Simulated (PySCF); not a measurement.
Some computed properties have been withheld. Give your best values.

Species: C₅H₅ClO.
Atom-mapped SMILES: `[CH2:1]=[C:2]1[CH:3]=[C:4]([Cl:5])[O:6][CH2:7]1` (hydrogens: H8, H9 on C1; H10 on C3; H11, H12 on C7)

```json
{"property": "point group of the GFN2-xTB geometry", "level": "GFN2-xTB", "value": "Cs"}
{"property": "rotational constants A, B, C of the GFN2-xTB geometry", "level": "GFN2-xTB", "value": "6.451, 1.373, 1.140 GHz"}
{"property": "dipole moment", "level": "CAM-B3LYP/def2-SVPD", "value": "?"}
{"property": "HOMO energy", "level": "CAM-B3LYP/def2-SVPD", "value": "?"}
{"property": "LUMO energy", "level": "CAM-B3LYP/def2-SVPD", "value": "0.26 eV"}
{"property": "lowest singlet excitation", "level": "TDDFT CAM-B3LYP/def2-SVPD", "value": "5.04 eV (246 nm, f = 0.468)"}
{"property": "lowest triplet excitation (Tamm–Dancoff)", "level": "TDA CAM-B3LYP/def2-SVPD", "value": "2.95 eV"}
{"property": "static isotropic polarisability", "level": "CAM-B3LYP/def2-SVPD", "value": "?"}
{"property": "electronic spatial extent ⟨r²⟩ about the centre of nuclear charge", "level": "CAM-B3LYP/def2-SVPD", "value": "?"}
```

The electronic properties come from PySCF, for the isolated species, density fitting.

Task: What is the dipole moment?

Result: 1.39 D.

Task: What is the electronic spatial extent ⟨r²⟩ about the centre of nuclear charge?

Result: 968 bohr².

Task: Give the static isotropic polarisability.

Result: 80.0 au.

Task: What is the HOMO energy?

Result: -7.36 eV.

In atomic units the dipole is 0.55 e·bohr (1 au = 2.5417 D). A dipole of 1.39 D is allowed in Cs, and pure rotational transitions are dipole-allowed. In wavenumbers S1 is 40600 cm⁻¹ (1 eV = 8065.54 cm⁻¹). The largest Löwdin shares of the HOMO are 0.24 on C1, 0.19 on C3, 0.14 on C4 and 0.14 on C2.

For the TDDFT job (CAM-B3LYP/def2-SVPD), on one thread, Intel Xeon at 2.50 GHz (x86_64), shared host with 64 logical CPUs at a one-minute load of 59, this took 70 s of wall time and 0.83 GiB of memory at its peak.
